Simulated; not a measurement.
Ds, 110 electrons, occupied as [Rn] 5f14 6d8 7s2 (a chosen configuration; the ground configuration is not known). All-electron calculation, Dirac Kohn-Sham, revPBE, spin-unpolarised, spherical densities, point nucleus; open shells fill j = l - 1/2 first. Program: a radial shooting solver on a logarithmic mesh with Libxc functionals.

Spin-orbit splittings of the eigenvalues, e(l+1/2) - e(l-1/2), with zeta = 2 splitting/(2l+1) and mean radii in bohr:

[
 {"shell": "2p", "occ.": "6", "splitting (eV)": "9833", "zeta (eV)": "6555", "<r> j=l-1/2": "0.03247", "<r> j=l+1/2": "0.04557"},
 {"shell": "3p", "occ.": "6", "splitting (eV)": "2369", "zeta (eV)": "1579", "<r> j=l-1/2": "0.1020", "<r> j=l+1/2": "0.1253"},
 {"shell": "3d", "occ.": "10", "splitting (eV)": "411.6", "zeta (eV)": "164.6", "<r> j=l-1/2": "0.1069", "<r> j=l+1/2": "0.1133"},
 {"shell": "4p", "occ.": "6", "splitting (eV)": "669.7", "zeta (eV)": "446.5", "<r> j=l-1/2": "0.2322", "<r> j=l+1/2": "0.2750"},
 {"shell": "4d", "occ.": "10", "splitting (eV)": "109.6", "zeta (eV)": "43.83", "<r> j=l-1/2": "0.2667", "<r> j=l+1/2": "0.2781"},
 {"shell": "4f", "occ.": "14", "splitting (eV)": "31.98", "zeta (eV)": "9.136", "<r> j=l-1/2": "0.2577", "<r> j=l+1/2": "0.2631"},
 {"shell": "5p", "occ.": "6", "splitting (eV)": "188.4", "zeta (eV)": "125.6", "<r> j=l-1/2": "0.4788", "<r> j=l+1/2": "0.5642"},
 {"shell": "5d", "occ.": "10", "splitting (eV)": "26.77", "zeta (eV)": "10.71", "<r> j=l-1/2": "0.5998", "<r> j=l+1/2": "0.6259"},
 {"shell": "5f", "occ.": "14", "splitting (eV)": "5.349", "zeta (eV)": "1.528", "<r> j=l-1/2": "0.7449", "<r> j=l+1/2": "0.7635"},
 {"shell": "6p", "occ.": "6", "splitting (eV)": "36.81", "zeta (eV)": "24.54", "<r> j=l-1/2": "1.050", "<r> j=l+1/2": "1.296"},
 {"shell": "6d", "occ.": "8", "splitting (eV)": "2.482", "zeta (eV)": "0.9929", "<r> j=l-1/2": "1.812", "<r> j=l+1/2": "1.990"}
]

Run time: the run behind this took 0.35 s of wall time on one thread of Arm Neoverse N1. The host was shared with other jobs.
